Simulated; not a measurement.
Someone proposes this structure and relaxes it. Al(Me)2(OSiH3) (intended: SMILES [CH3][Al]([CH3])[O][SiH3]), every atom displaced at random, sigma 0.40 A.

```xyz
14

Al    -0.4917     0.2761    -0.0107
C      1.4001     1.3520    -0.2511
H      2.1039     1.7025    -0.3276
H      1.3352     2.2144     0.2272
H      2.2791     2.0605    -1.5251
C     -1.1651     0.5827     1.7329
H     -1.1457    -0.1575     2.5699
H     -1.9537     1.8608     1.9832
H     -1.3948     0.4024     3.4611
O      0.3549    -1.0064    -0.8792
Si     0.7948    -2.5627    -1.9335
H     -1.7813    -2.6990    -0.9476
H      0.1737    -2.8750    -1.2260
H     -0.5095    -1.1508    -2.8735
```
Charge 0, spin multiplicity 1.

Level of theory: PBE0/def2-TZVP, restricted.

After 32 energy evaluations the energy has fallen by 2856.3 kJ/mol and it ends as a complex of C2H7AlOSi + H2 (closest contact H12···H14 2.3 Å), SMILES [CH3][Al]([CH3])[O][SiH].[H][H]. Against the start: No longer counted as bonds: Si11–H13 (0.99 → 2.44 Å). Newly counted as bonds: C2–H5 (1.70 → 1.09 Å), C6–H8 (1.52 → 1.10 Å), C6–H9 (1.75 → 1.10 Å), Si11–H14 (2.14 → 1.55 Å), H12–H13 (1.98 → 0.76 Å). The end point (C1): very flat minimum (lowest mode 14 cm⁻¹; its symmetry is not resolved).

Final geometry:
```xyz
14

Al     0.3000     0.5328     0.2591
C      1.4858     2.0350    -0.0978
H      2.5305     1.7537     0.0731
H      1.2699     2.9001     0.5341
H      1.4174     2.3545    -1.1422
C     -0.9989     0.4472     1.7071
H     -1.5094    -0.5170     1.7582
H     -1.7629     1.2236     1.5924
H     -0.5211     0.6273     2.6758
O      0.4265    -0.8113    -0.7790
Si     0.6461    -2.1598    -1.6646
H     -1.6712    -3.0685    -1.3072
H     -1.2456    -3.4473    -0.8098
H     -0.3672    -1.8703    -2.7994
```

Another start of this set ends 212.3 kJ/mol lower at this level (the intended structure, SMILES [CH3][Al]([CH3])[O][SiH3]; C1). Distances between the pieces and their soft modes are only loosely converged. Bonds are judged by distance (1.2 times the sum of covalent radii, 1.32 for bridging hydrogen, 1.5 where pieces are held stiffly; atoms across a flat four-ring of two O, N, S or halogen bridges, and doubly bridged s-block atoms, are not joined).

The first relaxation and Hessian took very roughly 20 core-minutes.
